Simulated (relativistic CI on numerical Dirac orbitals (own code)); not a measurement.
**Electric-dipole transitions in Rf LIV**

Calculated at this level of theory: Dirac-Coulomb-Breit CI, orbitals from a KLI potential per configuration, QED by a radiative potential, unscaled Slater integrals (own radial code, finite nucleus).

Configurations in the expansion (outside the closed core [Ar] 3d10 4p6 4d10): 4s2 4f5, 4s2 4f4 5s, 4s2 4f4 5p, 4s2 4f3 5s2, 4s 4f6, 4s2 4f3 5s 5p, 4s2 4f3 5p2, 4s2 4f4 6s. Levels of other configurations are missing.

| λ vac (Å) | Lower | Upper | A (s⁻¹) | gf | Branching (%) |
| --- | --- | --- | --- | --- | --- |
| 24.279 | 4s2 4f5 6H°_9/2 [15] | 4s2 4f4 5s 6I_7/2 [199] | 2.89e+05 | 2.04e-07 | 0.5 |
| 24.499 | 4s2 4f5 4D°_7/2 [24] | 4s2 4f4 5s 6I_7/2 [199] | 1.46e+05 | 1.05e-07 | 0.2 |
| 24.562 | 4s2 4f5 6F°_9/2 [27] | 4s2 4f4 5s 4I_9/2 [200] | 3.10e+05 | 2.80e-07 | 0.2 |
| 24.704 | 4s2 4f5 4H°_9/2 [31] | 4s2 4f4 5s 6I_7/2 [199] | 3.44e+06 | 2.52e-06 | 5.7 |
| 24.898 | 4s2 4f5 2F°_7/2 [41] | 4s2 4f4 5s 4I_9/2 [200] | 5.09e+04 | 4.73e-08 | 0.0 |
| 25.174 | 4s2 4f5 4G°_7/2 [49] | 4s2 4f4 5s 6I_7/2 [199] | 9.55e+05 | 7.26e-07 | 1.6 |
| 25.445 | 4s2 4f5 4I°_9/2 [53] | 4s2 4f4 5s 6I_7/2 [199] | 8.76e+05 | 6.80e-07 | 1.4 |
| 25.507 | 4s2 4f5 2H°_11/2 [57] | 4s2 4f4 5s 4I_9/2 [200] | 2.84e+06 | 2.77e-06 | 2.3 |
| 25.616 | 4s2 4f5 2H°_9/2 [58] | 4s2 4f4 5s 4I_9/2 [200] | 3.46e+04 | 3.40e-08 | 0.0 |
| 25.823 | 4s2 4f5 2H°_11/2 [65] | 4s2 4f4 5s 4I_9/2 [200] | 4.07e+05 | 4.07e-07 | 0.3 |
| 25.870 | 4s2 4f5 4F°_5/2 [63] | 4s2 4f4 5s 6I_7/2 [199] | 9.57e+05 | 7.68e-07 | 1.6 |
| 25.884 | 4s2 4f5 2F°_7/2 [64] | 4s2 4f4 5s 6I_7/2 [199] | 3.95e+05 | 3.17e-07 | 0.7 |
| 25.929 | 4s2 4f5 4F°_7/2 [68] | 4s2 4f4 5s 6I_7/2 [199] | 1.33e+05 | 1.08e-07 | 0.2 |
| 25.931 | 4s2 4f5 4F°_5/2 [69] | 4s2 4f4 5s 6I_7/2 [199] | 2.32e+04 | 1.87e-08 | 0.0 |
| 25.984 | 4s2 4f5 4F°_5/2 [72] | 4s2 4f4 5s 6I_7/2 [199] | 6.63e+05 | 5.37e-07 | 1.1 |
| 25.990 | 4s2 4f5 4I°_9/2 [76] | 4s2 4f4 5s 4I_9/2 [200] | 1.26e+05 | 1.27e-07 | 0.1 |
| 26.157 | 4s2 4f5 4K°_11/2 [86] | 4s2 4f4 5s 4I_9/2 [200] | 6.31e+05 | 6.47e-07 | 0.5 |
| 26.250 | 4s2 4f5 2H°_11/2 [91] | 4s2 4f4 5s 4I_9/2 [200] | 6.08e+05 | 6.28e-07 | 0.5 |
| 26.259 | 4s2 4f5 4G°_5/2 [87] | 4s2 4f4 5s 6I_7/2 [199] | 1.96e+05 | 1.62e-07 | 0.3 |
| 26.345 | 4s2 4f5 2H°_9/2 [90] | 4s2 4f4 5s 6I_7/2 [199] | 1.22e+05 | 1.01e-07 | 0.2 |
| 26.351 | 4s2 4f5 2F°_7/2 [92] | 4s2 4f4 5s 6I_7/2 [199] | 2.77e+05 | 2.31e-07 | 0.5 |
| 26.490 | 4s2 4f5 2H°_11/2 [101] | 4s2 4f4 5s 4I_9/2 [200] | 6.28e+05 | 6.60e-07 | 0.5 |
| 26.498 | 4s2 4f5 2F°_7/2 [98] | 4s2 4f4 5s 6I_7/2 [199] | 4.88e+04 | 4.11e-08 | 0.1 |
| 26.528 | 4s2 4f5 4G°_5/2 [99] | 4s2 4f4 5s 6I_7/2 [199] | 1.51e+05 | 1.28e-07 | 0.2 |
| 26.533 | 4s2 4f5 2I°_11/2 [106] | 4s2 4f4 5s 4I_9/2 [200] | 2.62e+05 | 2.76e-07 | 0.2 |
| 26.750 | 4s2 4f5 2H°_9/2 [110] | 4s2 4f4 5s 6I_7/2 [199] | 1.58e+05 | 1.35e-07 | 0.3 |
| 27.099 | 4s2 4f5 2F°_5/2 [122] | 4s2 4f4 5s 6I_7/2 [199] | 4.33e+05 | 3.81e-07 | 0.7 |
| 27.387 | 4s2 4f5 4D°_5/2 [131] | 4s2 4f4 5s 6I_7/2 [199] | 5.31e+04 | 4.78e-08 | 0.1 |
| 28.019 | 4s2 4f5 4G°_11/2 [156] | 4s2 4f4 5s 4I_9/2 [200] | 5.24e+04 | 6.17e-08 | 0.0 |
| 28.129 | 4s2 4f5 2F°_5/2 [157] | 4s2 4f4 5s 6I_7/2 [199] | 9.09e+04 | 8.62e-08 | 0.2 |

Terms are leading LS components. Brackets give the number of a level in order of energy, since labels repeat. The list gives strong lines, with weight on those to low levels, without lines whose two gauges differ by over a factor of 2.5, among the lowest 200 of 2907 levels, so that lines to higher ones, which can be the strongest, are missing. Levels whose partners in the same complex of configurations lie outside the list can be far off, and so can their lines. Rates are taken at the computed energies, electric ones in the length gauge.

At this charge energies of transitions that change n are usually good to better than 1 %, and those within a shell (Δn = 0) to a few per cent.

LS names give the leading component of a level, which can be under half, so a name can repeat, a term be missing and a line seem to break the LS rules.

The run behind this took 1.8 s of wall time on one thread (processor not recorded).
